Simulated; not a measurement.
System: C4H8, charge 0, singlet. C4H8 ((Z)-but-2-ene, SMILES C/C=C\C).
B3LYP-D3(BJ)/def2-TZVP minimum from the program:
```
C
C 1 1.3313
H 2 1.0864 1 117.29
H 1 1.0864 2 117.29 3 0.00
C 1 1.4973 4 115.04 2 -180.00
H 5 1.0888 1 112.90 4 -180.00
H 5 1.0940 6 107.86 1 -122.64
H 5 1.0940 6 107.86 7 -114.73
C 2 1.4973 3 115.04 1 180.00
H 9 1.0888 2 112.90 3 -180.00
H 9 1.0940 10 107.86 6 122.64
H 9 1.0940 10 107.86 11 114.73
```

Wanted: enthalpy of formation at 298 K (by atomisation, with harmonic B3LYP-D3(BJ) thermal terms and the atoms' measured values of the G2/97 table; no spin-orbit terms), in kcal/mol. Radicals and triplets start from unrestricted determinants; spin-orbit coupling is neglected. CBS(X,Y): correlation extrapolated as X^-3, Hartree-Fock from the larger set. A bracket is a step between two methods taken in the basis named. The functionals are non-relativistic, so their misses hold any scalar relativity. Double hybrids freeze cores in their MP2 part. '+ core + X2C': CCSD(T) terms for core correlation (cc-pwCVTZ) and scalar relativity (cc-pVTZ-DK). For partners of very few electrons the exact lower level stands in for a higher one.

Measured: -1.8 kcal/mol, -7.3 kJ/mol (Active Thermochemical Tables 1.112 (ions: stationary electron), as tabulated in the package chemicals); atomic spin-orbit terms, which the calculations lack, would raise the computed values.

Question: How far off this value is PBE/def2-TZVPD, in which direction, and which of these levels come nearer: B3LYP/def2-TZVPD, B2PLYP/def2-TZVPD, CCSD(T)/CBS(cc-pVTZ,cc-pVQZ) + core + X2C?

Answer: PBE gives -17.5 kcal/mol, 15.7 kcal/mol below it. Errors of the others: B3LYP/def2-TZVPD 6.7; B2PLYP/def2-TZVPD 14.6; CCSD(T)/CBS(cc-pVTZ,cc-pVQZ) + core + X2C -0.5; CCSD(T)/CBS(cc-pVTZ,cc-pVQZ) + [CCSDT(Q) - CCSD(T)]/cc-pVDZ + core + X2C -1.1 kcal/mol. Nearer than PBE: B3LYP/def2-TZVPD, B2PLYP/def2-TZVPD, CCSD(T)/CBS(cc-pVTZ,cc-pVQZ) + core + X2C, CCSD(T)/CBS(cc-pVTZ,cc-pVQZ) + [CCSDT(Q) - CCSD(T)]/cc-pVDZ + core + X2C.
